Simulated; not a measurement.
Two isomers of C2H6O2Si: A = `O=COC[SiH3]`, B = `C=C[SiH](O)O`.

Calculated with an electronic-structure code (gas phase, PBE0-D4/def2-TZVP geometries, no zero-point term in ΔE). CCSD(T)/CBS is the MP2 limit (def2-TZVPP, def2-QZVPP) plus CCSD(T) − MP2 in def2-TZVPP, frozen cores. Functionals use def2-TZVPP. B3LYP here is the variant with VWN-RPA as its local correlation; programs differ in this. Each species was taken in one conformer, which may not be the lowest.

(1) Which is lower in electronic energy at CCSD(T)/CBS, and by how much? (An estimate is asked.)

(2) Give E(B) − E(A) in kJ/mol with CCSD/def2-TZVPP, MP2/def2-TZVPP, CCSD(T)/def2-TZVPP, ωB97M-V, PBE0-D4, B3LYP-D4, B3LYP. (An estimate is asked.)

Largest T1 diagnostic: 0.015.

Results:

(1) Computed: B, by 293.3 kJ/mol.

(2) Computed: CCSD/def2-TZVPP -285.5, MP2/def2-TZVPP -293.2, CCSD(T)/def2-TZVPP -280.5, ωB97M-V -276.3, PBE0-D4 -259.4, B3LYP-D4 -267.0, B3LYP -265.4. None reverses the order clearly.

From PBE to PBE0 (25 % exact exchange), in def2-TZVPP and without D4, E(B) − E(A) moves by −17.9 kJ/mol.

Wall times of runs on species here (11 atoms): PBE0-D4/def2-TZVPP single point (2 runs), 1 to 2.5 s each; PBE0-D4/def2-TZVP vibrational analysis, 2.1 min. They ran on 4 threads of AMD EPYC 9R45 or Arm Neoverse V2. The hosts were shared, and the program was a development build.
